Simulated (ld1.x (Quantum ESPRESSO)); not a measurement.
## Logarithmic derivatives: radium (Ra), TM

Ra, norm-conserving Troullier–Martins (Kleinman–Bylander form), made with ld1.x (Quantum ESPRESSO) 7.5 (PW91, non-relativistic). Core [Xe] 4f14 5d10 6s2, reference 6p6 6d0 7s2 7p0. Waves: 6p (bound): rc 2.95 bohr; 6d (bound, empty): rc 2.75 bohr; 7s (bound): rc 3.75 bohr. Local part: the s channel. Core correction: a·sin(br)/r model core, default radius (core density twice the valence density).

The phase is arctan(r·u′/u) with u = r·R(r), unwrapped; energies in Ry, scanned from -3 to 5 Ry. A pole is an energy at which the radial function vanishes at the test radius. The pseudo phase is shifted by a multiple of π to meet the all-electron one at the reference energy, and phase errors are pseudo minus all-electron; the curves can meet again beyond the range given. Levels narrower than the energy grid can be missing from the lists of poles.

```csv
channel,radius (bohr),reference energy (Ry),"poles, all-electron","poles, pseudo",unbroken range about the reference energy with phases within 0.05 rad,phase error 1 Ry above the reference energy (rad)
s,4.07,-0.22,"-2.07, 1.20","0.66, 2.19",-1.9 to 0.0,-0.179
p,4.07,-1.27,"-1.20, 1.86","-1.20, 3.04",-1.3 to -0.5,+0.082
d,4.07,-0.19,"0.18, 3.25","0.21, 4.50",below 0.7,+0.067
```

Phases in the s channel:

| E (Ry) | all-electron | pseudo |
| --- | --- | --- |
| -3.00 | 1.409 | -1.727 |
| -2.76 | 1.397 | -1.735 |
| -2.52 | 1.380 | -1.744 |
| -2.28 | 1.339 | -1.756 |
| -2.04 | -1.656 | -1.769 |
| -1.80 | -1.753 | -1.785 |
| -1.56 | -1.786 | -1.806 |
| -1.32 | -1.818 | -1.835 |
| -1.08 | -1.860 | -1.874 |
| -0.84 | -1.922 | -1.935 |
| -0.60 | -2.032 | -2.042 |
| -0.36 | -2.276 | -2.280 |
| -0.12 | -2.990 | -2.998 |
| 0.12 | -4.010 | -4.075 |
| 0.36 | -4.399 | -4.485 |
| 0.60 | -4.553 | -4.673 |
| 0.84 | -4.636 | -4.853 |
| 1.08 | -4.690 | -5.537 |
| 1.32 | -4.732 | -7.449 |
| 1.56 | -4.768 | -7.691 |
| 1.80 | -4.804 | -7.777 |
| 2.04 | -4.844 | -7.828 |
| 2.28 | -4.895 | -7.867 |
| 2.52 | -4.973 | -7.904 |
| 2.76 | -5.117 | -7.946 |
| 3.00 | -5.497 | -8.002 |
| 3.24 | -6.607 | -8.101 |
| 3.48 | -7.335 | -8.388 |
| 3.72 | -7.562 | -9.865 |
| 3.96 | -7.663 | -10.653 |
| 4.20 | -7.721 | -10.820 |
| 4.44 | -7.759 | -10.892 |
| 4.68 | -7.787 | -10.934 |
| 4.92 | -7.808 | -10.964 |

Time and hardware: the run behind this needed 1.8 s of wall time on one thread (processor not recorded).
